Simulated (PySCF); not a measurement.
**Distorted geometries of Gd(CN)3**

Gd(CN)3 (singlet in the valence; each metal's 4f electrons, 7 of them, lie in its core potential, out of spins and levels). PySCF 2.14.0, RKS PBE0, Gd lcecp-1-SVP with ECP53, C def2-SVP, N def2-SVP; non-relativistic Hamiltonian with scalar-relativistic core potentials where named; density fitting; no spin-orbit coupling. Relaxed geometry:

```xyz
7

Gd    0.0000    0.0000    0.0000
C     2.3711    0.0000    0.0000
N     3.5378    0.0000    0.0000
C    -1.1856    2.0535    0.0000
N    -1.7689    3.0638    0.0000
C    -1.1856   -2.0535    0.0000
N    -1.7689   -3.0638    0.0000
```

Q: Order these distorted geometries by energy above the relaxed one, lowest first.
A.
```xyz
7

Gd    0.1024   -0.1235   -0.0357
C     2.4193    0.1173    0.1771
N     3.5226   -0.0227    0.0424
C    -1.2582    1.8613   -0.0338
N    -1.9053    3.0408   -0.0941
C    -1.1778   -1.9079    0.0000
N    -1.7031   -2.9653   -0.0560
```
B.
```xyz
7

Gd   -0.0828   -0.0417   -0.0498
C     2.3897    0.0347    0.2574
N     3.3980    0.0385    0.1077
C    -1.1856    2.0533   -0.0994
N    -1.6713    2.9557   -0.0152
C    -1.1842   -2.0383   -0.0432
N    -1.6639   -3.0021   -0.1575
```
C.
```xyz
7

Gd    0.0346   -0.0857   -0.0006
C     2.4651    0.0819    0.1669
N     3.4541    0.0005   -0.0431
C    -1.0908    1.9939    0.0534
N    -1.7384    3.0961   -0.0606
C    -1.3803   -2.0539   -0.0931
N    -1.7444   -3.0327   -0.0228
```

A: A (1.84 eV), C (3.88 eV), B (4.06 eV).

Q: Which forces (eV/Å) act in the one that lies 4.06 eV up?

A: 
```
Gd    1.80   1.11   0.17
C   -29.74  -0.25   3.94
N    28.72   0.14  -4.12
C    12.28 -23.20  -2.10
N   -12.44  23.18   2.11
C     5.31  10.93   1.39
N    -5.93 -11.92  -1.39
```
Forces carry noise of the integration grid, about 0.01 to 0.03 eV/Å.

A frequency check found unstable modes (1, the lowest at -20 cm⁻¹), so the relaxed geometry is a saddle point, or these are noise. An lcecp potential fixes the number of 4f electrons, so in runs with it no electron can move into or out of that shell.

Time and hardware: 4 timed runs behind this (inputs of 7 atoms) took 7.9 to 45 s of wall time each, on 2 threads of AMD EPYC 7R43 (Zen 3). The hosts were shared with other jobs.
